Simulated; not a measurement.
Reactions of C$_{3}$H$_{6}$FNO (`CC(N)(F)C=O`).

Calculated with an electronic-structure code (gas phase, PBE0-D4/def2-TZVP geometries, no zero-point term in ΔE). CCSD(T)/CBS is the MP2 limit (def2-TZVPP, def2-QZVPP) plus CCSD(T) − MP2 in def2-TZVPP, frozen cores. This one scheme is used for every species, atoms too. Functionals use def2-TZVPP. No spin–orbit coupling; open shells (•) take unrestricted orbitals. Spin–orbit coupling would lower the free atoms: a little for C, F, O. Bonds to Se are less sure, by a few kJ/mol each and by 10 to 20 or more in all where they break to atoms, as the def2 sets lack core-valence functions. Scalar relativity is left out up to krypton. Each species was taken in one conformer, which may not be the lowest.

```json
{"reaction": "`CC(N)(F)C=O` + H₂O → `CC(O)(F)C=O` + NH₃", "ωB97M-V (eV)": "-0.07", "PBE0-D4 (eV)": "-0.05", "HF/CBS(def2) (eV)": "-0.07"}
{"reaction": "`CC(N)(F)C=O` + H₂ → `CC(N)F` + `C=O`", "ωB97M-V (eV)": "-0.34", "PBE0-D4 (eV)": "-0.35", "HF/CBS(def2) (eV)": "-0.60"}
{"reaction": "`CC(N)(F)C=O` → `CC(F)OC=N`", "ωB97M-V (eV)": "0.07", "PBE0-D4 (eV)": "0.05", "HF/CBS(def2) (eV)": "0.00"}
{"reaction": "`CC(N)(F)C=O` + `C=N` → `C=NC(C)(N)F` + `C=O`", "ωB97M-V (eV)": "0.17", "PBE0-D4 (eV)": "0.17", "HF/CBS(def2) (eV)": "0.16"}
{"reaction": "`CC(N)(F)C=O` + `COCO` → `O=CCOCO` + `CC(N)F`", "ωB97M-V (eV)": "-0.10", "PBE0-D4 (eV)": "-0.11", "HF/CBS(def2) (eV)": "-0.13"}
{"reaction": "`CC(N)(F)C=O` + `B[SeH]` → `B[Se]C=O` + `CC(N)F`", "ωB97M-V (eV)": "-0.12", "PBE0-D4 (eV)": "-0.21", "HF/CBS(def2) (eV)": "-0.02"}
{"reaction": "`CC(N)(F)C=O` + H–F → `CC(F)(F)C=O` + NH₃", "ωB97M-V (eV)": "0.04", "PBE0-D4 (eV)": "0.10", "HF/CBS(def2) (eV)": "-0.07"}
{"reaction": "`CC(N)(F)C=O` + H₂S → `NC(F)(S)C=O` + CH₄", "ωB97M-V (eV)": "0.14", "PBE0-D4 (eV)": "0.09", "HF/CBS(def2) (eV)": "0.30"}
{"reaction": "`CC(N)(F)C=O` → 3 C• + F• + 6 H• + N• + O•", "ωB97M-V (eV)": "50.32", "PBE0-D4 (eV)": "50.40", "HF/CBS(def2) (eV)": "34.88"}
{"reaction": "`CC(N)(F)C=O` + H₂ → `CC(N)C=O` + H–F", "ωB97M-V (eV)": "-0.57", "PBE0-D4 (eV)": "-0.64", "HF/CBS(def2) (eV)": "-0.70"}
```

**Question.** Give the CCSD(T)/CBS values in the same order. (Estimate.)

**Answer.** The program gave: -0.02, -0.36, 0.08, 0.15, -0.09, -0.15, 0.14, 0.17, 50.05, -0.71 eV.

Largest T1 diagnostic: 0.016, for `B[Se]C=O`.

Wall times of runs on species here (2 to 13 atoms): B97M-V/def2-TZVPP single point (12 runs), 0.15 to 15 s each on 2 to 4 threads; PBE0-D4/def2-TZVP vibrational analysis (12 runs), 0.15 s to 2.1 min each on 2 to 4 threads; PBE0-D4/def2-TZVP relaxation (20 runs), 0.15 to 66 s each on 2 to 4 threads; CCSD(T)/def2-TZVPP single point (20 runs), 0.1 s to 7.3 min each on 2 to 4 threads, plus one NVIDIA H100 GPU for one of the runs. They ran on various AMD EPYC, Arm Neoverse and Intel Xeon processors (where recorded). Some hosts and some GPUs were shared, so the times are rough. The program was a development build.
